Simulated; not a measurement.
Species: the mendelevium ion Md0.5+. Configuration: [Hg] 5f(up 6.5, down 6.5) 7s2 6p(up 3, down 2.5) (fractional occupations, a model configuration).

Method: scalar-relativistic Kohn-Sham, PBE, spin-polarised, spherical densities, point nucleus; computed with a radial shooting solver on a logarithmic mesh with Libxc functionals.

Energy parts (eV):
total: -970181.08
kinetic: 1199841.72
electron-nucleus: -2510330.05
Hartree: 355581.53
exchange-correlation: -15274.28

Orbitals (lengths in bohr, moments of r in powers of bohr; r(90%) holds 90 % of the orbital's charge):
| orbital | occ. | eigenvalue (eV) | r(90%) | <r^4> | <r> |
|---|---|---|---|---|---|
| 1s up | 1 | -146698.4 | 0.0221 | 1.158e-07 | 0.01176 |
| 1s down | 1 | -146698.3 | 0.0221 | 1.158e-07 | 0.01176 |
| 2s up | 1 | -28465.79 | 0.0776 | 0.00001511 | 0.04938 |
| 2s down | 1 | -28465.78 | 0.0776 | 0.00001511 | 0.04938 |
| 2p up | 3 | -22699.90 | 0.0779 | 0.00001547 | 0.04751 |
| 2p down | 3 | -22699.88 | 0.0779 | 0.00001547 | 0.04751 |
| 3s up | 1 | -7395.360 | 0.188 | 0.0005323 | 0.1278 |
| 3s down | 1 | -7395.349 | 0.188 | 0.0005323 | 0.1278 |
| 3p up | 3 | -5830.638 | 0.202 | 0.0006938 | 0.1346 |
| 3p down | 3 | -5830.627 | 0.202 | 0.0006938 | 0.1346 |
| 3d up | 5 | -4680.880 | 0.190 | 0.0005441 | 0.1231 |
| 3d down | 5 | -4680.868 | 0.190 | 0.0005441 | 0.1231 |
| 4s up | 1 | -1984.447 | 0.392 | 0.01028 | 0.2743 |
| 4s down | 1 | -1984.427 | 0.392 | 0.01028 | 0.2743 |
| 4p up | 3 | -1476.335 | 0.433 | 0.01517 | 0.3003 |
| 4p down | 3 | -1476.314 | 0.433 | 0.01517 | 0.3003 |
| 4d up | 5 | -1038.154 | 0.457 | 0.01860 | 0.3102 |
| 4d down | 5 | -1038.131 | 0.457 | 0.01860 | 0.3102 |
| 4f up | 7 | -597.8511 | 0.459 | 0.01866 | 0.2995 |
| 4f down | 7 | -597.8292 | 0.459 | 0.01866 | 0.2995 |
| 5s up | 1 | -460.7256 | 0.782 | 0.1655 | 0.5552 |
| 5s down | 1 | -460.6823 | 0.782 | 0.1655 | 0.5552 |
| 5p up | 3 | -297.6226 | 0.897 | 0.2859 | 0.6322 |
| 5p down | 3 | -297.5868 | 0.897 | 0.2857 | 0.6322 |
| 5d up | 5 | -146.9999 | 1.06 | 0.5496 | 0.7296 |
| 5d down | 5 | -146.9465 | 1.06 | 0.5486 | 0.7294 |
| 5f up | 6.5 | -10.8912 | 1.73 | 4.850 | 1.076 |
| 5f down | 6.5 | -10.7134 | 1.73 | 4.845 | 1.074 |
| 6s up | 1 | -67.6343 | 1.74 | 4.067 | 1.224 |
| 6s down | 1 | -67.3321 | 1.74 | 4.061 | 1.224 |
| 6p up | 3 | -30.6144 | 2.29 | 11.98 | 1.572 |
| 6p down | 2.5 | -30.2620 | 2.29 | 12.07 | 1.573 |
| 7s up | 1 | -7.4802 | 5.10 | 290.0 | 3.481 |
| 7s down | 1 | -7.4142 | 5.13 | 295.8 | 3.499 |

The highest occupied level is 7s down at -7.414 eV. The density falls to 0.001 e/bohr^3 at r = 4.79 bohr.

Run time: the calculation behind this took 0.54 s of wall time on one thread (processor not recorded).
